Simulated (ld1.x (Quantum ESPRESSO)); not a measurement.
Building the ultrasoft potential for Sn (BLYP, non-relativistic).

```
Element                 : Sn
Generator               : ld1.x (Quantum ESPRESSO) 7.5
Type                    : ultrasoft
Functional              : BLYP
Relativity              : non-relativistic
Frozen core             : [Kr]
Valence charge          : 14
Reference configuration : 4d10 5s2 5p2
Partial waves           : 5s (bound): rcut 1.80, rcutus 1.90 bohr; 5s channel at 1.5 Ry: rcut 1.80, rcutus 1.90 bohr; 5p (bound): rcut 2.40, rcutus 2.90 bohr; 5p channel at 4.8 Ry: rcut 2.40, rcutus 2.90 bohr; 4d (bound): rcut 0.90, rcutus 1.05 bohr; 4d channel at 0.7 Ry: rcut 0.90, rcutus 1.05 bohr
Local potential         : all-electron potential smoothed inside 0.85 bohr (lloc = -2)
Core correction         : a·sin(br)/r model core, default radius (core density twice the valence density)
Augmentation charge     : PSQ, inside the norm-conserving radii
```

All-electron outer shells of the reference configuration (BLYP, non-relativistic, ld1.x):

```
shell  level (eV)  outermost node (bohr)  outermost maximum (bohr)
   4s     -123.73                   0.42                      0.77
   4p      -87.26                   0.41                      0.80
   4d      -27.04                   0.39                      0.88
   5s       -9.72                   1.02                      2.09
   5p       -3.65                   1.10                      2.59
```

Calculated quality:

```
Cutoffs needed                            : 110 Ry and 200 Ry (the cutoffs (Ry, on a coarse ladder) from which the occupation-weighted sum of valence levels, in a spherical-Bessel basis at the reference potential, stays within 10 and 1 mRy of its value at 400 Ry)
Ghost test                                : ghost states, extra bound levels that the all-electron valence spectrum of the same l lacks: p at -1544.6 eV, s at -273.7 eV; a true bound ghost makes a file unfit for plane-wave use (spherical-Bessel basis up to 400 Ry, 20 bohr box)
Largest excitation error                  : -281 meV (all-electron minus pseudo) for 4d9 5s2 5p3, out of 7 test configurations
Lowest eigenvalue of the overlap operator : 0.02 (p channel)
Density cutoff estimated by the generator : 506 Ry
```

Generation and tests took about 1.4 s on one core of a shared server CPU.
